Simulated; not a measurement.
The numbers below are computed, except where a source is named.
Problem. Level of theory: scalar-relativistic Kohn-Sham, PBE, spin-unpolarised, spherical densities, finite nucleus; Fermi nuclear charge, rms radius of each element as measured or else 0.836 A^(1/3) + 0.57 fm (a radial shooting solver on a logarithmic mesh with Libxc functionals). Each species is in its NIST ground configuration. Rank Th, Cf, Cm, Es, U, Bk, Ac, Md, Pu, No, Np, Pa, Lr, Am, Fm by radius at which the density is 0.001 e/bohr^3 (bohr), largest first.

Solution. Ac 5.54, Th 5.46, Pa 5.42, U 5.37, Np 5.32, Lr 5.27, Pu 5.23, Cm 5.21, Am 5.19, Bk 5.11, Cf 5.08, Es 5.04, Fm 5.01, Md 4.98, No 4.95.

Time and hardware: 30 timed runs behind this took 0.13 to 0.21 s of wall time each (median 0.15 s), on one thread (processor not recorded).
